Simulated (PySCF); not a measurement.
PySCF input file for C4H5, SMILES [CH]=CC=C, multiplicity 2, PBE/def2-TZVPD. Geometry optimised at B3LYP-D3(BJ)/def2-SVP. The isomer is the one that the SMILES or the coordinates give; other isomers of the formula were not compared. One conformer was computed; it need not be the lowest.

```python
import numpy as np
from pyscf import gto, scf, dft, lo
from pyscf.data import radii
from pyscf.prop.polarizability import uks as pol

mol = gto.M(
    atom='''
    C    -0.02950647    1.93091831    0.00000000
    C     0.42590634    0.68810060    0.00000000
    C    -0.41043873   -0.51830789    0.00000000
    C     0.08023787   -1.76736212    0.00000000
    H    -0.99568671    2.43741521    0.00000000
    H     1.51335418    0.51806781    0.00000000
    H    -1.49475877   -0.36094024    0.00000000
    H     1.15849564   -1.95566989    0.00000000
    H    -0.57859842   -2.63896627    0.00000000
    ''',
    basis='def2-TZVPD',
    charge=0,
    spin=1,
    max_memory=1600,
    verbose=4,
)
mf = dft.UKS(mol, xc='pbe').density_fit(auxbasis='def2-universal-jkfit')
mf.grids.level = 3
mf.conv_tol = 1e-10
mf.max_cycle = 100
mf.kernel()
fine, coarse = mf.grids, dft.Grids(mol).set(level=1).build(with_non0tab=True)
for _ in range(3):  # follow internal instabilities
    mf.grids = coarse
    mo, _, stable, _ = mf.stability(return_status=True, nroots=4)
    mf.grids = fine
    if stable:
        break
    mf.kernel(mf.make_rdm1(mo, mf.mo_occ))
mf.analyze()

# [left out here: the lines that compute and print the populations, bond orders and multipoles]
```

Output:

```
PySCF version 2.14.0

[INPUT] verbose = 4
[INPUT] num. atoms = 9
[INPUT] num. electrons = 29
[INPUT] charge = 0
[INPUT] spin (= nelec alpha-beta = 2S) = 1
[INPUT] symmetry False subgroup None
[INPUT] Mole.unit = angstrom
[INPUT] Symbol           X                Y                Z      unit          X                Y                Z       unit  Magmom
[INPUT]  1 C     -0.029506470000   1.930918310000   0.000000000000 AA   -0.055759147203   3.648906774808   0.000000000000 Bohr   0.0
[INPUT]  2 C      0.425906340000   0.688100600000   0.000000000000 AA    0.804846337316   1.300321680149   0.000000000000 Bohr   0.0
[INPUT]  3 C     -0.410438730000  -0.518307890000   0.000000000000 AA   -0.775616790614  -0.979459960301   0.000000000000 Bohr   0.0
[INPUT]  4 C      0.080237870000  -1.767362120000   0.000000000000 AA    0.151627599118  -3.339830369731   0.000000000000 Bohr   0.0
[INPUT]  5 H     -0.995686710000   2.437415210000   0.000000000000 AA   -1.881575187769   4.606047198749   0.000000000000 Bohr   0.0
[INPUT]  6 H      1.513354180000   0.518067810000   0.000000000000 AA    2.859824929666   0.979006274853   0.000000000000 Bohr   0.0
[INPUT]  7 H     -1.494758770000  -0.360940240000   0.000000000000 AA   -2.824684697592  -0.682078200935   0.000000000000 Bohr   0.0
[INPUT]  8 H      1.158495640000  -1.955669890000   0.000000000000 AA    2.189239476103  -3.695680482158   0.000000000000 Bohr   0.0
[INPUT]  9 H     -0.578598420000  -2.638966270000   0.000000000000 AA   -1.093392549906  -4.986923502265   0.000000000000 Bohr   0.0

nuclear repulsion = 96.3286450117705
number of shells = 77
number of NR pGTOs = 263
number of NR cGTOs = 193
basis = def2-TZVPD
ecp = {}


[settings echo left out]
init E= -155.323021078235
  alpha nocc = 15  HOMO = -0.218699736596879  LUMO = -0.126693610589786
  beta  nocc = 14  HOMO = -0.284879017615673  LUMO = -0.218699736596871

WARN: HOMO -0.218699736596879 >= LUMO -0.218699736596871

cycle= 1 E= -155.09061323201  delta_E= 0.232  |g|= 0.313  |ddm|= 2.18
  alpha nocc = 15  HOMO = -0.15217895728461  LUMO = -0.0042292090622631
  beta  nocc = 14  HOMO = -0.145299609940068  LUMO = -0.0921132930680564
  HOMO = -0.14529960994  LUMO = -0.0921132930681  gap/eV = 1.44727
cycle= 2 E= -155.005733729386  delta_E= 0.0849  |g|= 0.489  |ddm|= 1.13
  alpha nocc = 15  HOMO = -0.183082594775509  LUMO = -0.0630536315743306
  beta  nocc = 14  HOMO = -0.213497182004321  LUMO = -0.104056994469282
  HOMO = -0.183082594776  LUMO = -0.104056994469  gap/eV = 2.15040
cycle= 3 E= -155.12945930721  delta_E= -0.124  |g|= 0.164  |ddm|= 0.635
  alpha nocc = 15  HOMO = -0.211797154844152  LUMO = -0.0694531433265979
  beta  nocc = 14  HOMO = -0.220809977751959  LUMO = -0.128944538755217
  HOMO = -0.211797154844  LUMO = -0.128944538755  gap/eV = 2.25453
cycle= 4 E= -155.145836572941  delta_E= -0.0164  |g|= 0.0338  |ddm|= 0.349
  alpha nocc = 15  HOMO = -0.206665086984827  LUMO = -0.0653940396720003
  beta  nocc = 14  HOMO = -0.21700716021012  LUMO = -0.119601336121956
  HOMO = -0.206665086985  LUMO = -0.119601336122  gap/eV = 2.36913
cycle= 5 E= -155.146286833177  delta_E= -0.00045  |g|= 0.0231  |ddm|= 0.0618
  alpha nocc = 15  HOMO = -0.207546822632591  LUMO = -0.0653572648609817
  beta  nocc = 14  HOMO = -0.216799137849932  LUMO = -0.11961277428637
  HOMO = -0.207546822633  LUMO = -0.119612774286  gap/eV = 2.39281
cycle= 6 E= -155.146567911723  delta_E= -0.000281  |g|= 0.00582  |ddm|= 0.0225
  alpha nocc = 15  HOMO = -0.207585218729178  LUMO = -0.0653460108347765
  beta  nocc = 14  HOMO = -0.216808931594358  LUMO = -0.118719546241071
  HOMO = -0.207585218729  LUMO = -0.118719546241  gap/eV = 2.41816
cycle= 7 E= -155.146594208703  delta_E= -2.63e-05  |g|= 0.00205  |ddm|= 0.0116
  alpha nocc = 15  HOMO = -0.207830614639313  LUMO = -0.0651978155071902
  beta  nocc = 14  HOMO = -0.216780680049958  LUMO = -0.118591129674432
  HOMO = -0.207830614639  LUMO = -0.118591129674  gap/eV = 2.42833
cycle= 8 E= -155.146599188294  delta_E= -4.98e-06  |g|= 0.00135  |ddm|= 0.00827
  alpha nocc = 15  HOMO = -0.207798648553736  LUMO = -0.0651208224990434
  beta  nocc = 14  HOMO = -0.216745137034049  LUMO = -0.118377924116913
  HOMO = -0.207798648554  LUMO = -0.118377924117  gap/eV = 2.43326
cycle= 9 E= -155.146601482713  delta_E= -2.29e-06  |g|= 0.000498  |ddm|= 0.00452
  alpha nocc = 15  HOMO = -0.207876399153428  LUMO = -0.0650966642755719
  beta  nocc = 14  HOMO = -0.216749525208606  LUMO = -0.118399822130257
  HOMO = -0.207876399153  LUMO = -0.11839982213  gap/eV = 2.43478
cycle= 10 E= -155.1466019263  delta_E= -4.44e-07  |g|= 0.000171  |ddm|= 0.00269
  alpha nocc = 15  HOMO = -0.207854193315487  LUMO = -0.0650869871297033
  beta  nocc = 14  HOMO = -0.216746639683755  LUMO = -0.118381900103593
  HOMO = -0.207854193315  LUMO = -0.118381900104  gap/eV = 2.43467
cycle= 11 E= -155.146601965415  delta_E= -3.91e-08  |g|= 5.13e-05  |ddm|= 0.000775
  alpha nocc = 15  HOMO = -0.207861031735572  LUMO = -0.0650982215397278
[...]
pop of  1 C 4dz^2     0.00005 | 0.00004
pop of  1 C 4dxz      0.00004 | 0.00003
pop of  1 C 4dx2-y2    0.00044 | 0.00044
pop of  1 C 5dxy      0.00060 | 0.00025
pop of  1 C 5dyz      0.00043 | 0.00037
pop of  1 C 5dz^2     0.00005 | 0.00005
pop of  1 C 5dxz      0.00002 | 0.00002
pop of  1 C 5dx2-y2    0.00112 | 0.00018
pop of  1 C 4f-3      0.00020 | 0.00017
pop of  1 C 4f-2      0.00002 | 0.00002
pop of  1 C 4f-1      0.00028 | 0.00022
pop of  1 C 4f+0      0.00017 | 0.00017
pop of  1 C 4f+1      0.00027 | 0.00023
pop of  1 C 4f+2      0.00001 | 0.00001
pop of  1 C 4f+3      0.00046 | 0.00044
pop of  2 C 1s        0.99993 | 0.99993
pop of  2 C 2s        0.50472 | 0.48545
pop of  2 C 3s        0.00170 | 0.00167
pop of  2 C 4s        0.00029 | 0.00025
pop of  2 C 5s        0.00018 | 0.00017
pop of  2 C 6s        0.00011 | 0.00008
pop of  2 C 2px       0.54434 | 0.53429
pop of  2 C 2py       0.52269 | 0.49518
pop of  2 C 2pz       0.50332 | 0.48102
pop of  2 C 3px       0.00177 | 0.00176
pop of  2 C 3py       0.00195 | 0.00188
pop of  2 C 3pz       0.00021 | 0.00018
pop of  2 C 4px       0.00025 | 0.00025
pop of  2 C 4py       0.00057 | 0.00053
pop of  2 C 4pz       0.00005 | 0.00006
pop of  2 C 3dxy      0.00071 | 0.00057
pop of  2 C 3dyz      0.00058 | 0.00073
pop of  2 C 3dz^2     0.00095 | 0.00093
pop of  2 C 3dxz      0.00006 | 0.00005
pop of  2 C 3dx2-y2    0.00040 | 0.00040
pop of  2 C 4dxy      0.00022 | 0.00022
pop of  2 C 4dyz      0.00004 | 0.00006
pop of  2 C 4dz^2     0.00007 | 0.00003
pop of  2 C 4dxz      0.00005 | 0.00004
pop of  2 C 4dx2-y2    0.00058 | 0.00055
pop of  2 C 5dxy      0.00030 | 0.00021
pop of  2 C 5dyz      0.00042 | 0.00057
pop of  2 C 5dz^2     0.00005 | 0.00005
pop of  2 C 5dxz      0.00002 | 0.00002
pop of  2 C 5dx2-y2    0.00036 | 0.00020
pop of  2 C 4f-3      0.00014 | 0.00014
pop of  2 C 4f-2      0.00002 | 0.00003
pop of  2 C 4f-1      0.00023 | 0.00022
pop of  2 C 4f+0      0.00015 | 0.00015
pop of  2 C 4f+1      0.00022 | 0.00022
pop of  2 C 4f+2      0.00001 | 0.00001
pop of  2 C 4f+3      0.00045 | 0.00040
pop of  3 C 1s        0.99992 | 0.99992
pop of  3 C 2s        0.51480 | 0.51673
pop of  3 C 3s        0.00159 | 0.00157
pop of  3 C 4s        0.00025 | 0.00025
pop of  3 C 5s        0.00008 | 0.00008
pop of  3 C 6s        0.00007 | 0.00007
pop of  3 C 2px       0.55486 | 0.55557
pop of  3 C 2py       0.54112 | 0.53850
pop of  3 C 2pz       0.48354 | 0.52899
pop of  3 C 3px       0.00168 | 0.00165
pop of  3 C 3py       0.00182 | 0.00179
pop of  3 C 3pz       0.00073 | 0.00097
pop of  3 C 4px       0.00016 | 0.00015
pop of  3 C 4py       0.00059 | 0.00057
pop of  3 C 4pz       0.00013 | 0.00012
pop of  3 C 3dxy      0.00051 | 0.00051
pop of  3 C 3dyz      0.00019 | 0.00017
pop of  3 C 3dz^2     0.00097 | 0.00090
pop of  3 C 3dxz      0.00004 | 0.00005
pop of  3 C 3dx2-y2    0.00062 | 0.00062
pop of  3 C 4dxy      0.00031 | 0.00029
pop of  3 C 4dyz      0.00006 | 0.00008
pop of  3 C 4dz^2     0.00004 | 0.00004
pop of  3 C 4dxz      0.00002 | 0.00002
pop of  3 C 4dx2-y2    0.00020 | 0.00019
pop of  3 C 5dxy      0.00017 | 0.00017
pop of  3 C 5dyz      0.00003 | 0.00005
pop of  3 C 5dz^2     0.00006 | 0.00006
pop of  3 C 5dxz      0.00000 | 0.00000
pop of  3 C 5dx2-y2    0.00011 | 0.00008
pop of  3 C 4f-3      0.00012 | 0.00013
pop of  3 C 4f-2      0.00000 | 0.00001
pop of  3 C 4f-1      0.00022 | 0.00020
pop of  3 C 4f+0      0.00014 | 0.00014
pop of  3 C 4f+1      0.00022 | 0.00020
pop of  3 C 4f+2      0.00000 | 0.00000
pop of  3 C 4f+3      0.00043 | 0.00043
pop of  4 H 1s        0.42287 | 0.42227
pop of  4 H 2s        0.00276 | 0.00228
pop of  4 H 3s        0.00151 | 0.00144
pop of  4 H 2px       0.00098 | 0.00046
pop of  4 H 2py       0.00100 | 0.00023
pop of  4 H 2pz       0.00042 | 0.00039
pop of  4 H 3px       0.00115 | 0.00011
pop of  4 H 3py       0.00044 | 0.00029
pop of  4 H 3pz       0.00014 | 0.00013
pop of  5 H 1s        0.44764 | 0.40960
pop of  5 H 2s        0.00234 | 0.00216
pop of  5 H 3s        0.00132 | 0.00128
pop of  5 H 2px       0.00039 | 0.00039
pop of  5 H 2py       0.00058 | 0.00020
pop of  5 H 2pz       0.00016 | 0.00020
pop of  5 H 3px       0.00026 | 0.00012
pop of  5 H 3py       0.00088 | 0.00048
pop of  5 H 3pz       0.00001 | 0.00002
pop of  6 H 1s        0.43438 | 0.43649
pop of  6 H 2s        0.00213 | 0.00212
pop of  6 H 3s        0.00128 | 0.00126
pop of  6 H 2px       0.00041 | 0.00039
pop of  6 H 2py       0.00023 | 0.00019
pop of  6 H 2pz       0.00020 | 0.00020
pop of  6 H 3px       0.00019 | 0.00014
pop of  6 H 3py       0.00052 | 0.00050
pop of  6 H 3pz       0.00003 | 0.00003
pop of  7 H 1s        0.43636 | 0.43467
pop of  7 H 2s        0.00198 | 0.00195
pop of  7 H 3s        0.00123 | 0.00123
pop of  7 H 2px       0.00032 | 0.00032
pop of  7 H 2py       0.00019 | 0.00018
pop of  7 H 2pz       0.00040 | 0.00047
pop of  7 H 3px       0.00017 | 0.00013
pop of  7 H 3py       0.00043 | 0.00042
pop of  7 H 3pz       0.00016 | 0.00019
pop of  8 H 1s        0.43318 | 0.42906
pop of  8 H 2s        0.00209 | 0.00207
pop of  8 H 3s        0.00126 | 0.00127
pop of  8 H 2px       0.00018 | 0.00017
pop of  8 H 2py       0.00035 | 0.00035
pop of  8 H 2pz       0.00046 | 0.00056
pop of  8 H 3px       0.00031 | 0.00030
pop of  8 H 3py       0.00025 | 0.00024
pop of  8 H 3pz       0.00021 | 0.00026
In total            15.00000 | 14.00000
 [note: PySCF takes these on meta-Lowdin orbitals]
 ** Mulliken atomic charges   ( Nelec_alpha | Nelec_beta ) **
charge of  0C =     -0.15672  (     3.58727      2.56945 )
charge of  1C =     -0.12864  (     3.01507      3.11358 )
charge of  2C =     -0.09658  (     3.08809      3.00849 )
charge of  3C =     -0.25709  (     3.10582      3.15127 )
charge of  4H =      0.14112  (     0.43128      0.42760 )
charge of  5H =      0.13197  (     0.45358      0.41446 )
charge of  6H =      0.11933  (     0.43936      0.44131 )
charge of  7H =      0.11920  (     0.44124      0.43956 )
charge of  8H =      0.12742  (     0.43830      0.43428 )
Dipole moment(X, Y, Z, Debye): -0.47890, -0.58114,  0.00000
Mulliken charges [-0.4529  0.0064  0.1727 -0.7658  0.1833  0.227   0.2459  0.1852  0.1982] spin [ 1.0052e+00 -1.2000e-01  7.3500e-02 -4.1900e-02  3.8300e-02  5.2300e-02
 -1.1500e-02  6.0000e-04  3.5000e-03]
lowdin charges [ 0.1214 -0.252  -0.2173 -0.0072  0.0341  0.1014  0.1026  0.061   0.0561] spin [ 0.7682  0.123   0.0405 -0.0246  0.0672  0.0255  0.0013 -0.001  -0.    ]
meta_lowdin charges [-0.1567 -0.1286 -0.0966 -0.2571  0.1411  0.132   0.1193  0.1192  0.1274] spin [ 1.0178 -0.0985  0.0796 -0.0454  0.0037  0.0391 -0.0019  0.0017  0.004 ]
bond order C1-C2: Mayer 1.899, Wiberg (Lowdin) 2.201
bond order C1-C3: Mayer 0.139, Wiberg (Lowdin) 0.439
bond order C2-C3: Mayer 0.857, Wiberg (Lowdin) 1.381
bond order C1-C4: Mayer 0.130, Wiberg (Lowdin) 0.123
bond order C2-C4: Mayer 0.116, Wiberg (Lowdin) 0.411
bond order C3-C4: Mayer 1.773, Wiberg (Lowdin) 2.010
bond order C1-H5: Mayer 1.057, Wiberg (Lowdin) 0.993
bond order C2-H5: Mayer -0.034, Wiberg (Lowdin) 0.262
bond order C1-H6: Mayer 0.054, Wiberg (Lowdin) 0.249
bond order C2-H6: Mayer 0.851, Wiberg (Lowdin) 0.791
bond order C3-H6: Mayer -0.085, Wiberg (Lowdin) 0.167
bond order C2-H7: Mayer -0.037, Wiberg (Lowdin) 0.165
bond order C3-H7: Mayer 0.844, Wiberg (Lowdin) 0.797
bond order C4-H7: Mayer -0.011, Wiberg (Lowdin) 0.218
bond order C3-H8: Mayer -0.021, Wiberg (Lowdin) 0.241
bond order C4-H8: Mayer 0.982, Wiberg (Lowdin) 0.880
bond order C3-H9: Mayer 0.026, Wiberg (Lowdin) 0.246
bond order C4-H9: Mayer 0.969, Wiberg (Lowdin) 0.896
bond order H8-H9: Mayer 0.025, Wiberg (Lowdin) 0.121
dipole / D [-0.4789 -0.5811  0.    ] traceless quadrupole (Buckingham) / D A [[ 3.9728 -2.8402  0.    ]
 [-2.8402  0.6083 -0.    ]
 [ 0.     -0.     -4.5811]]
ESP charges [-0.3227 -0.0639 -0.0352 -0.4755  0.2164  0.1622  0.1358  0.1921  0.1907]
Isotropic polarizability 56.7365904435
Polarizability anisotropy 45.9624557837
 [note: both in bohr^3; PySCF takes this anisotropy from the diagonal elements only, leaving out the xy element of -4.69, so the rotation-invariant anisotropy is slightly larger]
```

Self-consistency was reached.

Cost: roughly 5 core-minutes.
